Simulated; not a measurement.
Two members of one family (Series AlCl2X), computed with an electronic-structure code in the gas phase. The two geometries come from different levels. Binding counts from free atoms in the multiplicity of their measured ground term, without zero-point energy. The structures are stationary points that may keep the symmetry of their start.

First: AlCl2H (singlet, charge 0, PBE0-D4/def2-TZVP geometry).

Cartesian coordinates in Å:
```
Al -0.140 -0.004 -0.026
Cl 1.053 -1.682 -0.341
Cl 0.761 1.736 0.682
H -1.675 -0.050 -0.315
```

| level | HOMO (eV) | LUMO (eV) | gap (eV) | binding per atom (eV) |
| --- | --- | --- | --- | --- |
| LDA (SPW92)/def2-TZVP | -8.06 | -2.46 | 5.60 | 3.33 |
| B3LYP-D4/6-31G | -9.17 | -2.13 | 7.04 | 2.51 |
| PBE0-D4/def2-SVP | -9.21 | -1.31 | 7.90 | 3.00 |
| BHLYP-D4/def2-TZVP | -10.56 | -0.65 | 9.91 | 2.94 |
| LC-ωPBE/def2-TZVP | -12.11 | 0.61 | 12.72 | 2.99 |

Second: AlCl2(CN) (singlet, charge 0, r2SCAN-D4/def2-SVP geometry).

```csv
atom,x (Å),y (Å),z (Å)
Al1,0.2776,-0.5191,-0.1031
Cl2,-0.8526,-2.2563,-0.2375
Cl3,2.3427,-0.5304,-0.3183
C4,-0.6131,1.1462,0.2288
N5,-1.1547,2.1597,0.4301
```

Task: What does the change do? Estimate second minus first.

Result: 
```json
{"level": "LDA (SPW92)/def2-TZVP", "Δ HOMO (eV)": "-0.57", "Δ LUMO (eV)": "-1.02", "Δ gap (eV)": "-0.45", "Δ binding per atom (eV)": "1.54"}
{"level": "B3LYP-D4/6-31G", "Δ HOMO (eV)": "-0.52", "Δ LUMO (eV)": "-0.81", "Δ gap (eV)": "-0.29", "Δ binding per atom (eV)": "1.16"}
{"level": "PBE0-D4/def2-SVP", "Δ HOMO (eV)": "-0.53", "Δ LUMO (eV)": "-0.95", "Δ gap (eV)": "-0.42", "Δ binding per atom (eV)": "1.28"}
{"level": "BHLYP-D4/def2-TZVP", "Δ HOMO (eV)": "-0.55", "Δ LUMO (eV)": "-0.88", "Δ gap (eV)": "-0.33", "Δ binding per atom (eV)": "1.09"}
{"level": "LC-ωPBE/def2-TZVP", "Δ HOMO (eV)": "-0.61", "Δ LUMO (eV)": "-0.86", "Δ gap (eV)": "-0.26", "Δ binding per atom (eV)": "1.24"}
```

Run times: 14 timed runs behind this (inputs of 4 to 5 atoms) took 0.4 to 7.5 s of wall time each (median 0.88 s), on 4 threads of Arm Neoverse V1. Among them: B3LYP-D4/6-31G single point (2 runs, 4 to 5 atoms), 0.4 to 0.65 s each; LC-wPBE/def2-TZVP single point (2 runs, 4 to 5 atoms), 0.85 to 1.6 s each; PBE0-D4/def2-TZVP single point (2 runs, 4 to 5 atoms), 0.85 to 2.7 s each; r2SCAN-D4/def2-SVP relaxation (5 atoms), 7.5 s. Each time covers all that its run computed. The hosts were shared with other jobs. The program was a development build.
